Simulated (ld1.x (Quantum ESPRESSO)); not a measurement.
# Configuration tests for uranium (U) (TM semilocal)

uranium (U), norm-conserving Troullier–Martins (semilocal form), made with ld1.x (Quantum ESPRESSO) 7.5 (PW91, scalar-relativistic). Core [Rn], reference 5f4 6d0 7s2 7p0. Waves: 7s (bound): rc 3.70 bohr; 6d (bound, empty): rc 4.20 bohr; 5f (bound): rc 1.20 bohr; 7p (bound, empty): rc 4.15 bohr. Local part: the p channel. Core correction: none.

Energies are relative to the spin-unpolarised reference configuration 5f4 6d0 7s2 7p0; without spin polarisation the order of configurations can differ from experiment. Not all tests gave a result: 1 of 7 tests not solved or not reliable. Left out of the table: 5f3 6d1 7s1 7p0 (pseudo-atom not self-consistent, printed error -122 meV).

```tsv
valence configuration	charge	ΔE all-electron (eV)	error AE − PS (meV)
5f3 6d1 7s0 7p0	+2	18.934	-61
5f3 6d0 7s0 7p0	+3	37.153	+58
5f3 6d0 7s2 7p0	+1	5.545	-264
5f2 6d1 7s2 7p0	+1	8.637	-1042
5f3 6d1 7s1 7p1	0	3.308	-175
```

What are ΔE and the potential's error for 5f3 6d1 7s2 7p0?

ΔE = 0.098 eV all-electron; the error (AE − PS) is -120 meV.

Levels in the configuration 5f3 6d0 7s0 7p0:

```
level  all-electron (eV)  pseudo (eV)
   5f            -25.788      -26.627
```

ld1.x printed “convergence not achieved” for 4 of the counted tests; their residual had stalled under 1e-8, short of the target of 1e-14.

Timing: the run behind this needed 3.3 s of wall time on one thread (processor not recorded).
